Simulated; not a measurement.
Consider the formal exchange of groups at a B–Se bond: `B[Se]CC` + `C#CC` → `BC#CC` + `CC[SeH]`.

Gas-phase electronic energies from the program, PBE0-D4/def2-TZVP geometries. CCSD(T)/CBS adds triple-zeta CCSD(T) − MP2 to the extrapolated MP2 energy (def2 sets, frozen cores). This one scheme is used for every species. Functionals use def2-TZVPP. B3LYP here is the variant with VWN-RPA as its local correlation; programs differ in this. For Se outer-core shells are correlated without core-valence functions, which leaves a few kJ/mol of doubt a bond. Scalar relativity is left out up to krypton. One conformer a species, not always the lowest.

Problem. Is it downhill or uphill in electronic energy at CCSD(T)/CBS, and by how much? (Best estimate.)

Solution. Computed: Uphill: ΔE = +0.46 eV.

Problem. What do these levels give: B3LYP-D4, ωB97X-V, PBE, r2SCAN, MP2/def2-TZVPP, CCSD/CBS(def2)? (Best estimate.)

Solution. The calculation gave: B3LYP-D4 0.32, ωB97X-V 0.37, PBE 0.35, r2SCAN 0.34, MP2/def2-TZVPP 0.47, CCSD/CBS(def2) 0.43 eV.

Largest T1 diagnostic among the species: 0.013.

The D4 term adds +0.04 eV with B3LYP and +0.02 eV with PBE0; it sums over pairs of atoms, weighted by their polarisabilities, and B3LYP, whose exchange is more repulsive, gets the larger term. In def2-TZVPP, CCSD(T) changes the Hartree–Fock value by +0.22 eV (the triples alone add +0.03 eV) and MP2 changes it by +0.24 eV.

Wall-clock times of runs on species here (7 to 11 atoms): PBE0-D4/def2-TZVPP single point (4 runs), 0.75 to 3.8 s each; wB97X-V/def2-TZVPP single point (4 runs), 2.1 to 11 s each; PBE0-D4/def2-TZVP relaxation (4 runs), 4.9 s to 1.9 min each; CCSD(T)/def2-TZVPP single point (4 runs), 7 s to 2.3 min each. They ran on 2 to 4 threads of various AMD EPYC and Arm Neoverse processors (where recorded). Some hosts were shared with other jobs. The program was a development build.
